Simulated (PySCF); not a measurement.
A PySCF script (with the pyscf-properties extension) for the NMR shieldings of SMILES CC(C)O[CH2][GeH2][SeH], C4H12GeOSe, on a GFN2-xTB geometry:

```python
import basis_set_exchange as bse
import numpy as np
from pyscf import gto, dft
from pyscf.prop import nmr

atoms = """
C    -1.739905   -0.827699   -0.777267
C    -1.130381   -0.110203    0.427321
C    -1.226581   -0.969070    1.683682
O     0.250745    0.165434    0.232552
C     0.555432    1.223662   -0.644329
Ge    2.546492    1.283330   -0.562191
Se    3.283380   -0.912681   -0.588006
H    -1.183440   -1.739840   -0.981268
H    -1.716555   -0.198063   -1.663606
H    -2.774350   -1.082831   -0.566596
H    -1.658526    0.844397    0.589617
H    -0.714695   -1.914230    1.521848
H    -2.266865   -1.163945    1.926690
H    -0.754286   -0.459795    2.519391
H     0.104894    2.162090   -0.299943
H     0.198579    1.030638   -1.662282
H     2.997491    1.982420    0.701211
H     3.156884    2.044421   -1.719467
H     2.061885   -1.348786    0.019986
"""
names = dict.fromkeys(["C", "O", "Ge", "Se", "H"], "pcSseg-1")
basis = {el: gto.basis.parse(bse.get_basis(n, elements=[el], fmt="nwchem")) for el, n in names.items()}
mol = gto.M(atom=atoms, basis=basis, charge=0, verbose=0)
mf = dft.RKS(mol, xc="PBE0")
mf.grids.level = 2
mf.grids.alignment = dft.numint.BLKSIZE   # the property module wants whole blocks of grid points
mf.conv_tol = 1e-9
mf.kernel()

calc = nmr.RKS(mf)   # GIAO
C = mf.mo_coeff
Co = C[:, mf.mo_occ > 0]
resp = mf.gen_response(singlet=True, hermi=2)
def vind(x):   # induced exchange potential for any number of trial vectors
    d = np.einsum("pi,xij,qj->xpq", C, 2 * x.reshape(-1, C.shape[1], Co.shape[1]), Co, optimize=True)
    return np.einsum("xpq,pi,qj->xij", resp(d - d.transpose(0, 2, 1)), C, Co, optimize=True).ravel()
mo1, _ = nmr.rhf.solve_mo1(calc, with_cphf=vind)
sigma = calc.kernel(mo1)
for i, s in enumerate(sigma):   # ppm
    w = np.linalg.eigvalsh((s + s.T) / 2)
    print("%2d %-2s iso %8.1f  s11 %8.1f  s22 %8.1f  s33 %8.1f" % (i, mol.atom_pure_symbol(i), w.mean(), *w))
```

Task: What are the results?

Result: 
```
 0 C  iso    166.8  s11    145.5  s22    167.3  s33    187.6
 1 C  iso    108.1  s11     80.8  s22     84.9  s33    158.7
 2 C  iso    161.0  s11    141.2  s22    155.1  s33    186.8
 3 O  iso    281.6  s11    251.2  s22    254.2  s33    339.6
 4 C  iso    127.1  s11     95.2  s22    113.5  s33    172.6
 5 Ge iso   1434.7  s11   1321.5  s22   1428.2  s33   1554.4
 6 Se iso   2376.8  s11   2186.0  s22   2254.7  s33   2689.8
 7 H  iso     31.0  s11     27.4  s22     30.0  s33     35.4
 8 H  iso     29.8  s11     24.9  s22     29.5  s33     35.1
 9 H  iso     30.9  s11     26.5  s22     28.4  s33     37.9
10 H  iso     28.2  s11     25.4  s22     27.0  s33     32.2
11 H  iso     30.5  s11     27.2  s22     29.8  s33     34.5
12 H  iso     30.8  s11     26.3  s22     28.2  s33     37.8
13 H  iso     30.2  s11     26.0  s22     28.5  s33     36.2
14 H  iso     28.4  s11     23.9  s22     27.5  s33     33.8
15 H  iso     28.0  s11     22.0  s22     28.8  s33     33.1
16 H  iso     26.7  s11     19.4  s22     21.3  s33     39.4
17 H  iso     26.9  s11     20.0  s22     21.2  s33     39.6
18 H  iso     30.8  s11     17.1  s22     26.9  s33     48.3
```

These numbers come from an equivalent density-fitted implementation of the same equations, which agrees with the script to about 0.01 ppm for H and up to a few tenths of a ppm for heavy atoms, so last digits may differ.

Relativistic effects, spin–orbit coupling among them, are left out; they matter for Ge, Se and for the light atoms bonded to it.

Size and cost of the density-fitted run: 227 basis functions, 86 s wall time on 1 thread of an Arm Neoverse N1, shared host; peak memory 1.1 GiB.
